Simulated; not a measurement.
Question: U40+, 52 electrons, occupied as [Kr] 4d10 4f6. All-electron calculation, Dirac Kohn-Sham, BLYP, spin-unpolarised, spherical densities, point nucleus; open shells are shared between the two j in proportion to 2j + 1. Program: a radial shooting solver on a logarithmic mesh with Libxc functionals. Some entries of the table are withheld. Estimate them.

| orbital | occ. | eigenvalue (hartree) | <r> (bohr) | r(max) (bohr) |
|---|---|---|---|---|
| 1s1/2 | 2 | -4315.790 | 0.01364 | 0.008109 |
| 2s1/2 | 2 | -853.2744 | 0.05647 | 0.04851 |
| 2p1/2 | 2 | -824.7353 | 0.04575 | 0.03463 |
| 2p3/2 | 4 | -683.8922 | 0.05598 | 0.04357 |
| 3s1/2 | 2 | -258.0104 | 0.1466 | 0.1367 |
| 3p1/2 | 2 | -245.1772 | 0.1377 | 0.1266 |
| 3p3/2 | 4 | -212.4297 | 0.1557 | 0.1442 |
| 3d3/2 | 4 | -192.3323 | 0.1343 | 0.1109 |
| 3d5/2 | 6 | -185.6794 | 0.1396 | 0.1155 |
| 4s1/2 | 2 | -104.0683 | 0.3081 | 0.2986 |
| 4p1/2 | 2 | (1) | 0.3048 | (2) |
| 4p3/2 | 4 | (3) | 0.3355 | (4) |
| 4d3/2 | 4 | -79.72006 | 0.3262 | 0.3099 |
| 4d5/2 | 6 | -77.86337 | 0.3347 | 0.3185 |
| 4f5/2 | 2.57143 | -66.46157 | 0.3094 | 0.2625 |
| 4f7/2 | 3.42857 | -65.92254 | 0.3132 | 0.2659 |

Answer: 
(1) 4p1/2 eigenvalue (hartree): -98.29825
(2) 4p1/2 r(max) (bohr): 0.2939
(3) 4p3/2 eigenvalue (hartree): -88.78143
(4) 4p3/2 r(max) (bohr): 0.3250

Run time: the calculation behind this took 0.15 s of wall time on one thread (processor not recorded).
